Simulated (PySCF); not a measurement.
All of these have the formula C8H16. Theory: PySCF 2.14.0, density-fitted response routines, TDDFT CAM-B3LYP/def2-SVPD, vertical, gas phase, core orbitals frozen in the response. Geometries: PBE0-D3(BJ)/def2-SVP; one conformer of each isolated species. Triplets are in the Tamm–Dancoff approximation. 'Strongest' means the level of largest summed f among the lowest 10 singlets; it needn't be the same kind of state in each.

Question: Rank by computed lowest singlet excitation energy, highest first.
A. 2,3,3-trimethyl-1-pentene, `C(C(C)=C)(C)(C)CC`
B. trans-1,4-dimethylcyclohexane, `C1C[C@H](CC[C@@H]1C)C`
C. diisobutylene, `C(C(=C)C)C(C)(C)C`
D. 2,3,4-trimethyl-2-pentene, `C(=C(C)C)(C)C(C)C`
E. 4,4-dimethyl-1-hexene, `C(CC=C)(C)(C)CC`

Answer: B (8.32 eV), E (7.24 eV), A (6.97 eV), C (6.71 eV), D (6.14 eV).

| SMILES | S1 (eV) | T1 (eV) | strongest (eV) | LUMO (eV) | HOMO (eV) | f (strongest) | S1 mainly |
| --- | --- | --- | --- | --- | --- | --- | --- |
| C[C@H]1CC[C@H](C)CC1 | 8.32 | 8.12 | 9.02 | 1.50 | -9.57 | 0.11 | H→L (91%) |
| C=CCC(C)(C)CC | 7.24 | 4.34 | 7.24 | 1.32 | -8.66 | 0.31 | H→L (68%) |
| C=C(C)C(C)(C)CC | 6.97 | 4.33 | 7.13 | 1.28 | -8.38 | 0.36 | H→L (79%) |
| C=C(C)CC(C)(C)C | 6.71 | 4.18 | 6.71 | 1.18 | -8.29 | 0.16 | H→L (78%) |
| CC(C)=C(C)C(C)C | 6.14 | 4.11 | 6.77 | 1.25 | -7.61 | 0.55 | H→L (91%) |

H and L stand for HOMO and LUMO.

- `C[C@H]1CC[C@H](C)CC1`: Löwdin shares by element: HOMO carbon 47% or more (atoms not listed hold the other 53%); LUMO carbon 29% or more (atoms not listed hold the other 71%).
- `C=CCC(C)(C)CC`: Löwdin shares by element: HOMO carbon 82% or more (atoms not listed hold the other 18%); LUMO carbon 41% or more (atoms not listed hold the other 59%).
- `C=C(C)C(C)(C)CC`: Löwdin shares by element: HOMO carbon 81% or more (atoms not listed hold the other 19%); LUMO carbon 34% or more (atoms not listed hold the other 66%).
- `C=C(C)CC(C)(C)C`: Löwdin shares by element: HOMO carbon 79% or more (atoms not listed hold the other 21%); LUMO carbon 35% or more (atoms not listed hold the other 65%).
- `CC(C)=C(C)C(C)C`: Löwdin shares by element: HOMO carbon 74% or more (atoms not listed hold the other 26%); LUMO carbon 35% or more (atoms not listed hold the other 65%).

Timing: 5 timed runs behind this (TDDFT CAM-B3LYP/def2-SVPD; inputs of 24 atoms) needed 2.8 to 7.1 min of wall time each (median 2.9 min), on one thread (processor not recorded).
